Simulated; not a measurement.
Calculated with an electronic-structure code (gas phase, PBE0-D4/def2-TZVP geometries, no zero-point term in ΔE). CBS: MP2 limit from def2 TZ/QZ plus the TZ coupled-cluster correction, frozen cores. This one scheme is used for every species. Functionals use def2-TZVPP. B3LYP here is the variant with VWN-RPA as its local correlation; programs differ in this. Elements past krypton have def2 core potentials. For In outer-core shells are correlated without core-valence functions, which leaves a few kJ/mol of doubt a bond. Each species was taken in one conformer, which may not be the lowest.

Consider the substitution at a C–C bond: `CC[O][InH2]` + NH₃ → `NC[O][InH2]` + CH₄.

`CC[O][InH2]`:

Cartesian coordinates in Å:
```
C 1.079 -0.137 -0.739
C -0.213 0.622 -0.949
O -1.156 0.497 0.074
In -1.077 -0.452 1.818
H 0.896 -1.212 -0.639
H 1.751 0.009 -1.590
H 1.601 0.202 0.161
H 0.019 1.689 -1.084
H -0.675 0.286 -1.889
H -2.578 -0.218 2.597
H 0.354 -1.286 2.241
```

NH₃:

```xyz
4

N    -0.276    0.019   -0.051
H    -0.054   -0.788    0.518
H     0.259   -0.064   -0.907
H     0.071    0.833    0.439
```

`NC[O][InH2]`:

Cartesian coordinates in Å:
```
N -0.373 0.405 -1.851
C 0.323 -0.287 -0.808
O 0.512 0.479 0.356
In -0.003 -0.119 2.183
H 0.118 1.258 -2.087
H -1.301 0.669 -1.544
H 1.308 -0.571 -1.201
H -0.229 -1.216 -0.598
H -0.786 -1.643 2.181
H 0.430 1.026 3.368
```

CH₄:

```xyz
5

C     0.000    0.000    0.000
H     1.041    0.068    0.313
H    -0.290    0.924   -0.500
H    -0.633   -0.154    0.874
H    -0.119   -0.838   -0.687
```

```csv
level,ΔE (kJ/mol),difference from CCSD(T)/CBS
PBE-D4,-5.9,-7.2
r2SCAN-D4,-5.3,-6.6
PBE0-D4,-3.6,-4.9
B3LYP-D4,-5.4,-6.7
ωB97X-V,-4.2,-5.5
ωB97M-V,-2.8,-4.1
B2PLYP,-6.2,-7.5
PBE,-7.9,-9.2
r2SCAN,-5.8,-7.1
PBE0,-5.3,-6.6
B3LYP,-8.5,-9.8
HF/def2-TZVPP,-6.8,-8.1
MP2/def2-TZVPP,-1.5,-2.8
SCS-MP2/def2-TZVPP,-2.8,-4.1
CCSD/def2-TZVPP,-2.1,-3.4
CCSD(T)/def2-TZVPP,-2.3,-3.6
HF/def2-QZVPP,-6.0,-7.3
MP2/def2-QZVPP,0.8,-0.5
SCS-MP2/def2-QZVPP,-0.5,-1.8
HF/CBS(def2),-5.9,-7.2
MP2/CBS(def2),2.0,0.7
CCSD/CBS(def2),1.5,0.2
CCSD(T)/CBS,1.3,0
```

Largest T1 diagnostic among the species: 0.016.

In def2-TZVPP, CCSD(T) changes the Hartree–Fock value by +4.5 kJ/mol (the triples alone add −0.2 kJ/mol) and MP2 changes it by +5.2 kJ/mol. The D4 term adds +3.1 kJ/mol with B3LYP and +1.6 kJ/mol with PBE0; it sums over pairs of atoms, weighted by their polarisabilities, and B3LYP, whose exchange is more repulsive, gets the larger term.

CCSD(T)/CBS has its own doubt, a few kJ/mol and more with outer-core shells, so smaller differences from it don't rank the levels.

Wall-clock times of runs on species here (4 to 11 atoms): B97M-V/def2-TZVPP single point (3 runs), 1 to 12 s each on 2 threads; PBE-D4/def2-TZVPP single point (4 runs), 0.3 to 3.6 s each on 2 to 4 threads; r2SCAN-D4/def2-TZVPP single point (4 runs), 0.6 to 6.5 s each on 2 to 4 threads; CCSD(T)/def2-QZVPP single point (2 runs), 4.8 to 10 s each on 2 threads; MP2/def2-QZVPP single point (2 runs), 11 to 19 s each on 2 to 4 threads, plus one NVIDIA H100 GPU for one of the runs; CCSD(T)/def2-TZVPP single point (4 runs), 0.55 s to 2.6 min each on 2 to 4 threads, plus one NVIDIA H100 GPU for one of the runs. They ran on AMD EPYC 7R13 or Arm Neoverse V1 (where recorded). Some hosts and some GPUs were shared, so the times are rough. The program was a development build.
